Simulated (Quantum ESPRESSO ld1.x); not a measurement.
Problem. All-electron atom: the mendelevium ion Md46+ in [Kr] 4d10 4f9. All-electron calculation, Dirac Kohn-Sham, relativistic LDA (MacDonald-Vosko exchange, VWN5 correlation), spin-unpolarised, spherical densities, point nucleus; open shells fill j = l - 1/2 first. Program: ld1.x of Quantum ESPRESSO 7.5. Some entries of the table are withheld. Estimate them.

orbital  occ.  eigenvalue (Ry)  <r> (bohr)
1s1/2       2      -10802.1422     0.01184
2s1/2       2              (1)     0.04878
2p1/2       2       -2139.5046         (2)
2p3/2       4       -1693.5602         (3)
3s1/2       2        -676.3296      0.1273
3p1/2       2        -645.5087      0.1189
3p3/2       4        -539.2106      0.1391
3d3/2       4        -493.3535         (4)
3d5/2       6        -472.9206         (5)
4s1/2       2        -274.2993      0.2677
4p1/2       2        -260.1552      0.2637
4p3/2       4        -228.7388      0.2980
4d3/2       4        -207.2954      0.2877
4d5/2       6        -201.4663      0.2969
4f5/2       6        -174.0467      0.2718
4f7/2       3        -172.2902      0.2760

Solution. 
(1) 2s1/2 eigenvalue (Ry): -2208.5503
(2) 2p1/2 <r> (bohr): 0.03898
(3) 2p3/2 <r> (bohr): 0.05045
(4) 3d3/2 <r> (bohr): 0.1191
(5) 3d5/2 <r> (bohr): 0.1249

The calculation behind this took 0.74 s of wall time on one thread of Intel Xeon at 2.6 GHz. The host was shared, so the time is rough.
